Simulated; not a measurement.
`NC(F)([SiH3])BO` + `OBF` → `OBOBF` + `NC(F)[SiH3]`  (ligand exchange at a B–C bond)

Program: an electronic-structure code. Geometries: PBE0-D4/def2-TZVP. ΔE: electronic, gas phase. CBS: MP2 limit from def2 TZ/QZ plus the TZ coupled-cluster correction, frozen cores. This one scheme is used for every species. Functionals use def2-TZVPP. B3LYP here is the variant with VWN-RPA as its local correlation; programs differ in this. One conformer a species, not always the lowest.

| level | ΔE (kJ/mol) |
| --- | --- |
| r2SCAN-D4 | -115.1 |
| ωB97M-V | -114.0 |
| PBE | -109.0 |
| PBE0 | -114.5 |
| B3LYP | -124.2 |
| CCSD/def2-TZVPP | -118.5 |
| CCSD(T)/def2-TZVPP | -114.5 |
| HF/def2-QZVPP | -145.7 |

(1) What does CCSD(T)/CBS give? (Best estimate.)

Largest T1 diagnostic among the species: 0.014.

## Answers

(1) The program gave: -116.1 kJ/mol. The listed levels differ from it by 1.0, 2.1, 7.1, 1.6, -8.1, -2.4, 1.6, -29.6 kJ/mol.

In def2-TZVPP, CCSD(T) changes the Hartree–Fock value by +29.5 kJ/mol (the triples alone add +4.0 kJ/mol) and MP2 changes it by +29.1 kJ/mol. From PBE to PBE0 (25 % exact exchange), in def2-TZVPP and without D4, ΔE moves by −5.5 kJ/mol.

CCSD(T)/CBS has its own doubt, a few kJ/mol and more with outer-core shells, so smaller differences from it don't rank the levels.

Wall times of runs on species here (5 to 13 atoms): PBE0-D4/def2-TZVPP single point (4 runs), 1.6 to 4.2 s each on 2 threads, plus one NVIDIA H100 GPU for one of the runs; PBE0-D4/def2-TZVP vibrational analysis (3 runs), 33 s to 2.5 min each on 2 threads. They ran on various AMD EPYC and Arm Neoverse processors (where recorded). Some hosts and some GPUs were shared with other jobs. The program was a development build.
